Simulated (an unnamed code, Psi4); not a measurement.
Input for the unnamed code:
Unnamed-code input:
```yaml
crystal:
  periodic: [false, false, false]
  atoms:
    - {symbol: Al, position_ang: [1.28736537, -0.01642584, 0.22825477]}
    - {symbol: Al, position_ang: [-1.29083694, 0.01525372, 0.20781473]}
    - {symbol: C, position_ang: [0.02296813, 1.65687461, -0.32912975]}
    - {symbol: H, position_ang: [0.89539828, 2.29703449, -0.10511443]}
    - {symbol: H, position_ang: [-0.83691170, 2.31832018, -0.11884823]}
    - {symbol: H, position_ang: [0.03035899, 1.54625732, -1.43281829]}
    - {symbol: H, position_ang: [1.69750573, -0.02562045, 1.72313156]}
    - {symbol: H, position_ang: [2.40877121, -0.02718069, -0.84858799]}
    - {symbol: C, position_ang: [-0.01765425, -1.65508046, -0.33835543]}
    - {symbol: H, position_ang: [-0.89351296, -2.29639794, -0.13170284]}
    - {symbol: H, position_ang: [0.83879701, -2.31768363, -0.11796905]}
    - {symbol: H, position_ang: [-0.00747711, -1.53853160, -1.44141118]}
    - {symbol: H, position_ang: [-1.72472561, 0.01643009, 1.69600003]}
    - {symbol: H, position_ang: [-2.39495672, 0.03184494, -0.88667205]}
basis:
  gaussian:
    orbitals: STO-3G
hamiltonian:
  xc: pbe0
accuracy: high
```

Convert this to an input for Psi4.

One answer among several that fit: 
```
memory 2 GB

molecule {
0 1
Al    1.28736537   -0.01642584    0.22825477
Al   -1.29083694    0.01525372    0.20781473
C     0.02296813    1.65687461   -0.32912975
H     0.89539828    2.29703449   -0.10511443
H    -0.83691170    2.31832018   -0.11884823
H     0.03035899    1.54625732   -1.43281829
H     1.69750573   -0.02562045    1.72313156
H     2.40877121   -0.02718069   -0.84858799
C    -0.01765425   -1.65508046   -0.33835543
H    -0.89351296   -2.29639794   -0.13170284
H     0.83879701   -2.31768363   -0.11796905
H    -0.00747711   -1.53853160   -1.44141118
H    -1.72472561    0.01643009    1.69600003
H    -2.39495672    0.03184494   -0.88667205
}

set {
  basis sto-3g
  scf_type pk
  puream true
  d_convergence 1e-8
  dft_radial_points 99
  dft_spherical_points 590
}

energy('pbe0')
print_variables()
```

Both were run: the unnamed code gave -559.954589 Eh and Psi4 -559.954589 Eh, 0.000 mEh apart.
